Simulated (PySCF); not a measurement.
Several molecules and their computed UV-vis stick spectra, shuffled. Computed with PySCF, TDDFT CAM-B3LYP/def2-SVPD, vertical, gas phase, core orbitals frozen in the response. Geometries: GFN2-xTB; one conformer of each isolated species. Triplets are in the Tamm–Dancoff approximation.

A. `C=C1C=CC[Si@H]1[SiH3]`
B. `[H]/N=C(\C=C)CC#C[SiH3]`
C. `Fc1c([SiH3])pcc(n1)C`
D. `N#CC[C@@H]1C=CC[SiH2]1`
E. `F[C@@H]1C[C@H]1OC(F)(F)F`

Lowest singlet levels (six at most, fewer where fewer were computed) with oscillator strengths:

1. 270 nm (f 0.014); 263 nm (f 0.061); 240 nm (f 0.003); 232 nm (f 0.000); 229 nm (f 0.050); 203 nm (f 0.000); T1 3.50 eV
2. 155 nm (f 0.003); 145 nm (f 0.011); 141 nm (f 0.010); 136 nm (f 0.010); 135 nm (f 0.008); 134 nm (f 0.011); T1 7.61 eV
3. 268 nm (f 0.006); 213 nm (f 0.006); 209 nm (f 0.213); 202 nm (f 0.058); 198 nm (f 0.002); 189 nm (f 0.031); T1 3.54 eV
4. 181 nm (f 0.010); 176 nm (f 0.129); 171 nm (f 0.094); 165 nm (f 0.005); 161 nm (f 0.002); 158 nm (f 0.004); T1 4.48 eV
5. 225 nm (f 0.368); 212 nm (f 0.017); 205 nm (f 0.004); 204 nm (f 0.017); 188 nm (f 0.006); 185 nm (f 0.013); T1 3.15 eV

Task: Which spectrum belongs to which structure?

Result: 1 = C, 2 = E, 3 = B, 4 = D, 5 = A.
- A: S1 at 5.51 eV, HOMO→LUMO (95%); Löwdin shares by element: HOMO carbon 80% or more (atoms not listed hold the other 20%); LUMO carbon 74% or more (atoms not listed hold the other 26%); HOMO -7.74 and LUMO 0.25 eV.
- B: S1 at 4.62 eV, HOMO→LUMO (71%), HOMO-3→LUMO (21%); Löwdin shares by element: HOMO carbon 41% or more, nitrogen 34% (atoms not listed hold the other 25%); LUMO carbon 61% or more, nitrogen 18% (atoms not listed hold the other 21%); HOMO -8.88 and LUMO -0.43 eV.
- C: S1 at 4.59 eV, HOMO-1→LUMO (97%); Löwdin shares by element: HOMO carbon 70% or more (atoms not listed hold the other 30%); LUMO phosphorus 40%, carbon 29% or more, nitrogen 14% (atoms not listed hold the other 17%); HOMO -9.05 and LUMO -1.21 eV.
- D: S1 at 6.85 eV, HOMO→LUMO+1 (60%), HOMO→LUMO (26%); Löwdin shares by element: HOMO carbon 81% or more (atoms not listed hold the other 19%); LUMO silicon 21%, carbon 19% or more, hydrogen 11% or more (atoms not listed hold the other 48%); HOMO -8.85 and LUMO 0.83 eV.
- E: S1 at 8.02 eV, HOMO→LUMO+1 (84%); Löwdin shares by element: HOMO carbon 44% or more, fluorine 18% or more, oxygen 17% (atoms not listed hold the other 21%); LUMO carbon 38% or more, oxygen 9% (atoms not listed hold the other 53%); HOMO -10.15 and LUMO 1.36 eV.
B and C have S1 within 0.04 eV of each other; their strongest listed levels stand at 5.93 eV (f 0.213) and 4.71 eV (f 0.061).

Cost: 5 timed runs behind this (TDDFT CAM-B3LYP/def2-SVPD; inputs of 13 to 17 atoms) needed 53 s to 2.8 min of wall time each (median 66 s), on one thread of Arm Neoverse V1 or Arm Neoverse V2 (where recorded). Some hosts were shared with other jobs.
